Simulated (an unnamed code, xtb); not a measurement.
# CH8AlNSi: 8 structures ranked

8 gas-phase structures of CH8AlNSi, found in a search over its isomers (lower ones may exist). Each was relaxed with GFN2-xTB; where two conformers were screened, the lower at r2SCAN-D4/def2-SVP is listed:

A. `C[N]([AlH2])[SiH3]`, a singlet
B. `C=[N+]([AlH3-])[SiH3]`, a singlet
C. `[AlH2][NH]C[SiH3]`, a singlet
D. `[CH2]1[AlH2-][NH2+][SiH2]1`, a singlet
E. `[CH3][AlH][NH][SiH3]`, a singlet
F. `C/[SiH]=[NH+]/[AlH3-]`, a singlet
G. `C[SiH2][NH][AlH2]`, a singlet
H. `C/[SiH]=[NH+]\[AlH3-]`, a singlet

Which do you expect lowest at r2SCAN-D4/def2-SVP, and how would the others follow?

Calculated order at r2SCAN-D4/def2-SVP: E (0.0), D (3.8), G (8.7), A (20.0), H (38.7), F (41.9), C (43.9), B (48.4) kcal/mol.

Energies above the lowest of each column, in kcal/mol; the last columns are at BLYP-D3(BJ)/def2-SVP geometries and were run for some of them only (a dash: not run or not comparable):

```csv
structure,GFN2-xTB,HF/STO-3G,r2SCAN-D4/def2-SVP,BLYP-D3(BJ)/def2-SVP,CCSD(T)/def2-SVP + ΔMP2/def2-TZVPP
E,7.7,0.0,0.0,0.3,0.1
D,17.8,1.9,3.8,6.2,–
G,0.0,14.4,8.7,0.0,0.0
A,2.6,18.3,20.0,–,–
H,14.8,71.6,38.7,–,–
F,14.9,72.5,41.9,–,–
C,20.4,39.8,43.9,–,–
B,16.9,58.5,48.4,–,–
```

CCSD(T)/def2-SVP + ΔMP2/def2-TZVPP has E and G within 1 kcal/mol of each other at the bottom, and every level picks one of them. CCSD(T)/def2-SVP + ΔMP2/def2-TZVPP orders those it was run on as G (0.0), E (0.1) kcal/mol. Less than 1 kcal/mol parts G and E, so the order within that pair means little. Some further structures that were screened fall inside this span and aren't listed. Flexible structures stand in one conformer each, not always the lowest. Frequencies (BLYP-D3(BJ)/def2-SVP) were run for E, G alone. ΔMP2 is the change of the MP2 energy from the smaller to the larger basis.

Over these structures GFN2-xTB departs from r2SCAN-D4/def2-SVP by 13.6 kcal/mol on average once a common shift is removed. The r2SCAN-D4/def2-SVP energy: about 1.6 s on a shared host (unnamed code, xtb 6.7.1).
